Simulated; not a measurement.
Reactions of `C[O][GeH]([CH3])[SiH3]`.

Program: an electronic-structure code. Geometries: PBE0-D4/def2-TZVP. ΔE: electronic, gas phase. CCSD(T)/CBS is the MP2 limit (def2-TZVPP, def2-QZVPP) plus CCSD(T) − MP2 in def2-TZVPP, frozen cores. This one scheme is used for every species. For Ga, Ge, Se outer-core shells are correlated without core-valence functions, which leaves a few kJ/mol of doubt a bond. Scalar relativity is left out up to krypton. One conformer a species, not always the lowest.

Question: Order these by ΔE at CCSD(T)/CBS, lowest first. (Estimate.)
A. `C[O][GeH]([CH3])[SiH3]` + `OC(O)O` → `OC(O)O[SiH3]` + `C[O][GeH2][CH3]`
B. `C[O][GeH]([CH3])[SiH3]` + `[CH3][GaH][SiH3]` → `[CH3][Ga]([SiH3])[GeH]([CH3])[SiH3]` + CH₃OH
C. `C[O][GeH]([CH3])[SiH3]` + PH₃ → `[CH3][GeH]([SiH3])[PH2]` + CH₃OH
D. `C[O][GeH]([CH3])[SiH3]` → `CO[SiH3]` + `[CH3][GeH]`
E. `C[O][GeH]([CH3])[SiH3]` → `C[O][GeH2][CH3]` + `[SiH2]`
F. `C[O][GeH]([CH3])[SiH3]` + H₂Se → `C[O][GeH]([CH3])[SeH]` + SiH₄
G. `C[O][GeH]([CH3])[SiH3]` + `S[SiH2]Cl` → `[SiH3]S[SiH2]Cl` + `C[O][GeH2][CH3]`

Answer: A (-0.75 eV), F (-0.62 eV), G (-0.52 eV), B (-0.25 eV), C (-0.03 eV), D (+1.26 eV), E (+2.58 eV).

Largest T1 diagnostic: 0.014, for `[SiH2]`.

Wall-clock times of runs on species here: PBE0-D4/def2-TZVP vibrational analysis (12 runs), 0.9 s to 4.6 min each. They ran on 2 to 4 threads of various AMD EPYC, Arm Neoverse and Intel Xeon processors (where recorded), plus one NVIDIA H100 GPU for one of the runs. Some shared hosts and GPUs; development build.
